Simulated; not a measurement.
Values are calculated unless marked as measured or tabulated.
Q: The mean radii <r> (bohr) of the occupied orbitals of an atom or ion are listed with their occupations. Code: a radial shooting solver on a logarithmic mesh with Libxc functionals. Model: non-relativistic Kohn-Sham, exchange-only PBE, spin-polarised, spherical densities, point nucleus.

| orbital | occ. | <r> |
|---|---|---|
| 1s up | 1 | 0.01453 |
| 1s down | 1 | 0.01453 |
| 2s up | 1 | 0.06052 |
| 2s down | 1 | 0.06052 |
| 2p up | 3 | 0.05096 |
| 2p down | 3 | 0.05096 |
| 3s up | 1 | 0.1493 |
| 3s down | 1 | 0.1493 |
| 3p up | 3 | 0.1411 |
| 3p down | 3 | 0.1411 |
| 3d up | 5 | 0.1217 |
| 3d down | 5 | 0.1217 |
| 4s up | 1 | 0.3117 |
| 4s down | 1 | 0.3117 |
| 4p up | 3 | 0.3092 |
| 4p down | 3 | 0.3092 |
| 4d up | 5 | 0.3015 |
| 4d down | 5 | 0.3015 |
| 4f up | 7 | 0.2813 |
| 4f down | 7 | 0.2813 |
| 5s up | 1 | 0.6231 |
| 5s down | 1 | 0.6231 |
| 5p up | 3 | 0.6426 |
| 5p down | 3 | 0.6425 |
| 5d up | 5 | 0.6931 |
| 5d down | 5 | 0.6931 |
| 6s up | 1 | 1.390 |
| 6s down | 1 | 1.387 |
| 5f up | 7 | 0.8789 |
| 5f down | 7 | 0.8782 |
| 6p up | 3 | 1.541 |
| 6p down | 3 | 1.534 |
| 7s up | 1 | 3.192 |

Name the element and its charge. Open shells, if any, are filled with parallel spins first.

A: Z = 104, rutherfordium, charge +3: Rf3+ in [Rn] 5f14 7s1. The 1s radius gives Z: for a bare nucleus <r> = 1.5/Z, 0.01442 bohr for Z = 104, and screening makes it slightly larger (0.01453 here). The occupations add up to 101, and the charge is Z minus that.

The calculation behind this needed 0.5 s of wall time on one thread (processor not recorded).
